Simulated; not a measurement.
Dispersion coefficients C6 (hartree bohr^6) between ground-configuration atoms and ions, from the Casimir-Polder integral (3/pi) of alpha_A(iw) alpha_B(iw). Calculated with a radial shooting solver on a logarithmic mesh with Libxc functionals: scalar-relativistic Kohn-Sham, LDA (Slater exchange, Perdew-Wang correlation), spin-polarised, spherical densities, finite nucleus; open shells are filled with parallel spins first (spin-orbit coupling, left out, can overturn this in heavy ions); Fermi nuclear charge, rms radius of each element as measured or else 0.836 A^(1/3) + 0.57 fm. Response by self-consistent Sternheimer equations with the Hartree and adiabatic LDA kernel, the relativistic mass of each level held fixed and spin-orbit coupling left out. For heavy and open-shell atoms this level of theory can miss by tens of per cent.

C6,Lr,Eu3+,Ni3+,Ar2+,Gd+,Sg3+
Lr,2520,,,,,
Eu3+,197.1,34.39,,,,
Ni3+,61.81,11.91,4.253,,,
Ar2+,150.0,23.77,7.990,16.90,,
Gd+,1189,109.9,35.05,82.37,582.3,
Sg3+,317.1,49.62,17.00,34.73,172.7,72.62

Static polarisabilities (bohr^3): Lr ([Rn] 5f14 7s2 7p1) 169.4, Eu3+ ([Xe] 4f6) 6.059, Ni3+ ([Ar] 3d7) 1.788, Ar2+ ([Ne] 3s2 3p4) 4.822, Gd+ ([Xe] 4f7 5d1 6s1) 63.95, Sg3+ ([Rn] 5f14 6d3) 10.72. The combination rule 2 Ca Cb / ((alpha_b/alpha_a) Ca + (alpha_a/alpha_b) Cb) gives 49.92 for Lr-Ni3+, against 61.81 from the integral.

Timing: 6 timed runs behind this took 0.53 to 2.7 s of wall time each (median 1.7 s), on one thread (processor not recorded).
